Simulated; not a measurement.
Consider the formal exchange of groups at a B–C bond: `NCBBr` + `NC=C=S` → `S=C=CBBr` + `NCN`.

Computed with an electronic-structure code on PBE0-D4/def2-TZVP structures; ΔE is electronic, products minus reactants. CBS: MP2 limit from def2 TZ/QZ plus the TZ coupled-cluster correction, frozen cores. DFT in def2-TZVPP. For Br outer-core shells are correlated without core-valence functions, which leaves a few kJ/mol of doubt a bond. Scalar relativity is left out up to krypton. Each species was taken in one conformer, which may not be the lowest.

`NCBBr`:

Z-matrix (Å, degrees):
```
C
B 1 1.546
N 1 1.443 2 118.4
H 1 1.100 2 106.7 3 125.2
H 1 1.113 2 101.7 3 -127.0
Br 2 1.910 1 121.9 3 12.0
H 2 1.191 1 121.6 3 -171.2
H 3 1.011 1 111.5 2 -38.9
H 3 1.010 1 112.1 2 -160.8
```

`NC=C=S`:

Cartesian coordinates in Å:
```
N -0.974 0.024 -0.672
C 0.258 -0.396 -0.138
C 0.803 0.025 0.977
S 1.420 0.490 2.330
H -1.362 0.815 -0.177
H -0.906 0.244 -1.657
H 0.760 -1.203 -0.664
```

`S=C=CBBr`:

```xyz
7

S    -1.974   -0.279   -2.089
C    -1.111    0.135   -0.885
C    -0.348    0.461    0.139
B     0.876   -0.380    0.426
Br    2.007    0.062    1.904
H    -0.629    1.324    0.739
H     1.179   -1.323   -0.233
```

`NCN`:

Z-matrix (Å, degrees):
```
C
N 1 1.459
N 1 1.440 2 113.7
H 1 1.094 2 106.9 3 -119.6
H 1 1.099 2 113.6 3 122.8
H 2 1.013 1 110.9 3 166.8
H 2 1.014 1 110.8 3 -74.4
H 3 1.012 1 110.9 2 70.0
H 3 1.014 1 109.4 2 -47.9
```

```tsv
species	PBE energy (Eh)
`NCBBr`	-2694.38449
`NC=C=S`	-530.63654
`S=C=CBBr`	-3073.96979
`NCN`	-151.08348
```

Q: Work out ΔE.

A: ΔE = (-3073.96979) + (-151.08348) − (-2694.38449) − (-530.63654) = -0.03224 Eh = -84.6 kJ/mol. CCSD(T)/CBS gives -83.7 kJ/mol.

Largest T1 diagnostic among the species: 0.016.

Wall times of runs on species here (7 to 9 atoms): PBE0-D4/def2-TZVPP single point (4 runs), 1.9 to 2.7 s each; PBE0-D4/def2-TZVP relaxation (4 runs), 14 to 36 s each; CCSD(T)/def2-TZVPP single point (4 runs), 31 to 97 s each; PBE0-D4/def2-TZVP vibrational analysis (3 runs), 65 s to 1.7 min each. They ran on 2 to 4 threads of Arm Neoverse V1 or Intel Xeon Platinum 8488C. The hosts were shared, so the times are rough. The program was a development build.
